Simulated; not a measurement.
Isolated molecules relaxed with PBE0-D4/def2-TZVP; ΔE leaves out vibrations. CBS: MP2 limit from def2 TZ/QZ plus the TZ coupled-cluster correction, frozen cores. This one scheme is used for every species. Functionals use def2-TZVPP. One conformer a species, not always the lowest. Close contacts that the SMILES don't draw, and that count in the energies: H···Al 1.96 Å in `C[SiH]([SiH3])[S][AlH2]`.

`C[SiH]([SiH3])BN` + `[AlH2][SH]` → `C[SiH]([SiH3])[S][AlH2]` + `BN`  (cleavage of the Si–B bond)

`C[SiH]([SiH3])BN`:

Z-matrix (Å, degrees):
```
C
Si 1 1.886
H 1 1.092 2 110.7
H 1 1.092 2 111.3 3 120.4
H 1 1.093 2 110.3 3 -119.5
Si 2 2.345 1 109.4 3 -177.3
B 2 2.015 1 113.1 3 62.2
H 2 1.499 1 109.2 3 -61.7
H 6 1.491 2 111.8 1 55.6
H 6 1.490 2 111.0 1 176.1
H 6 1.491 2 110.8 1 -64.3
N 7 1.387 2 121.5 1 -137.9
H 7 1.201 2 121.2 1 44.0
H 12 1.007 7 123.2 2 -177.7
H 12 1.007 7 123.5 2 2.1
```

`[AlH2][SH]`:

Cartesian coordinates in Å:
```
Al 0.484 0.111 -0.421
S -0.412 -0.350 1.513
H 2.061 0.181 -0.470
H -0.463 0.350 -1.664
H -1.669 -0.293 1.042
```

`C[SiH]([SiH3])[S][AlH2]`:

```xyz
14

C    -1.175    0.611    1.512
Si    0.075    0.165    0.206
Si    1.185   -1.869    0.516
S     1.353    1.720   -0.409
Al    0.010    1.385   -2.176
H    -1.886   -0.204    1.671
H    -1.720    1.511    1.219
H    -0.662    0.813    2.455
H    -0.758   -0.059   -1.098
H     0.223   -2.954    0.849
H     2.149   -1.717    1.639
H     1.917   -2.214   -0.728
H     0.572    0.520   -3.375
H    -1.283    2.293   -2.280
```

`BN`:

Cartesian coordinates in Å:
```
B 0.255 -0.054 0.631
N -0.262 0.055 -0.649
H 1.384 0.288 0.833
H -0.442 -0.487 1.503
H -1.201 -0.212 -0.890
H 0.266 0.410 -1.428
```

```tsv
level	ΔE (eV)
r2SCAN-D4	-0.93
B2PLYP	-0.83
CCSD/def2-TZVPP	-0.82
CCSD/CBS(def2)	-0.88
```

Task: What does CCSD(T)/CBS give? (Best estimate.)

Result: the program gave: -0.91 eV. The listed levels differ from it by -0.02, 0.08, 0.09, 0.03 eV.

Largest T1 diagnostic among the species: 0.013.

From PBE to PBE0 (25 % exact exchange), in def2-TZVPP and without D4, ΔE moves by −0.05 eV. In def2-TZVPP, CCSD(T) changes the Hartree–Fock value by −0.08 eV (the triples alone add −0.03 eV) and MP2 changes it by −0.21 eV. The D4 term adds −0.10 eV with B3LYP and −0.05 eV with PBE0; it sums over pairs of atoms, weighted by their polarisabilities, and B3LYP, whose exchange is more repulsive, gets the larger term.

B3LYP here is the variant with VWN-RPA as its local correlation; programs differ in this.

CCSD(T)/CBS has its own doubt, a few kJ/mol and more with outer-core shells, so smaller differences from it don't rank the levels.

Wall-clock times of runs on species here (5 to 15 atoms): PBE0-D4/def2-TZVPP single point (4 runs), 0.65 to 6.5 s each on 2 to 4 threads; r2SCAN-D4/def2-TZVPP single point (4 runs), 1.1 to 9 s each on 2 to 4 threads; PBE0-D4/def2-TZVP relaxation (4 runs), 3.3 to 53 s each on 2 to 4 threads; PBE0-D4/def2-TZVP vibrational analysis (2 runs), 9 to 32 s each on 2 threads; CCSD(T)/def2-TZVPP single point (4 runs), 2.1 s to 17 min each on 2 to 4 threads. They ran on Arm Neoverse V1 or Arm Neoverse V2 (where recorded). Some hosts were shared, so the times are rough. The program was a development build.
